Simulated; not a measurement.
Results of a calculation; reference values are marked as such.
Polarisability of neutral sulfur, [Ne] 3s2 3p4, at imaginary frequency. Code: a radial shooting solver on a logarithmic mesh with Libxc functionals. Model: scalar-relativistic Kohn-Sham, LB94 model potential, spin-unpolarised, spherical densities, finite nucleus; Fermi nuclear charge, rms radius 3.2611 fm. Response by self-consistent Sternheimer equations with the Hartree and adiabatic LDA kernel, the relativistic mass of each level held fixed and spin-orbit coupling left out.

w (hartree)  alpha1(iw) (bohr^3)
0.00266                    20.06
0.0143                     20.03
0.0360                     19.91
0.0697                     19.51
0.118                      18.57
0.186                      16.82
0.280                      14.15
0.413                      10.83
0.605                      7.414
0.892                      4.500
1.35                       2.411
2.12                       1.138
3.59                      0.4692
6.94                      0.1619
17.5                     0.03599

Static values: alpha1 = 20.06 bohr^3 (2.972 angstrom^3; uncoupled 30.57). C6 = 137.3, triple-dipole C9 = 2006 atomic units. One-pole (London) frequency 4 C6 / (3 alpha1^2) = 0.455 hartree, against 0.423 for minus the highest occupied eigenvalue. Recommended static value: 19.4 bohr^3 (Schwerdtfeger and Nagle, 2023 table).

Beside tabulated values, note that spin-unpolarised runs miss the spin-polarisation part of the exchange energy of open shells.

Run time: the calculation behind this took 0.23 s of wall time on one thread (processor not recorded).
